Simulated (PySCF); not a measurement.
Here is a job for PySCF.
```python
from pyscf import gto, scf, dft

mol = gto.M(
    atom='''
C     2.40383578    0.23128589    0.02104572
C     0.99932557    0.78655491    0.14002323
O     0.05153369   -0.16931873   -0.17274142
C    -1.17772207   -0.20041657    0.45796359
C    -2.26720493   -0.68019929   -0.47903368
H     2.57443051   -0.49999618    0.81328356
H     2.54801622   -0.28661578   -0.92641979
H     3.13315995    1.03104275    0.10402418
H     0.80119043    1.27136125    1.10969490
H     0.91407307    1.59500987   -0.61973010
H    -1.41737427    0.75316825    0.95575942
H    -1.10938635   -0.95328986    1.27442215
H    -3.18553412   -0.85896250    0.07153458
H    -1.97530461   -1.59508166   -0.99331520
H    -2.44494642    0.07456413   -1.24731551
''',
    basis='6-31g**',
    charge=1,
    spin=1,
    verbose=4,
)

mf = dft.UKS(mol)
mf.xc = 'pbe0'
mf = mf.density_fit(auxbasis='def2-universal-jkfit')
mf.kernel()
```

Task: Give the number of basis functions at the level PySCF with DF-PBE0/6-31G**.

Result: 120

Task: What is the computed Mulliken (on the basis functions themselves) charges in atom order (DF-PBE0/6-31G**)?

Result: C1 -0.44, C2 -0.09, O3 -0.19, C4 -0.09, C5 -0.44, H6 0.21, H7 0.21, H8 0.21, H9 0.22, H10 0.27, H11 0.22, H12 0.27, H13 0.21, H14 0.21, H15 0.21

Task: Predict the HOMO energy from DF-PBE0/6-31G**.

Result: -14.67 eV

Task: What is the computed nuclear repulsion energy (DF-PBE0/6-31G**)?

Result: 190.4706 Eh

Task: Predict the <S^2> from DF-PBE0/6-31G**.

Result: 0.754

These values belong to the state on which the SCF converged, which isn't shown to be the lowest.
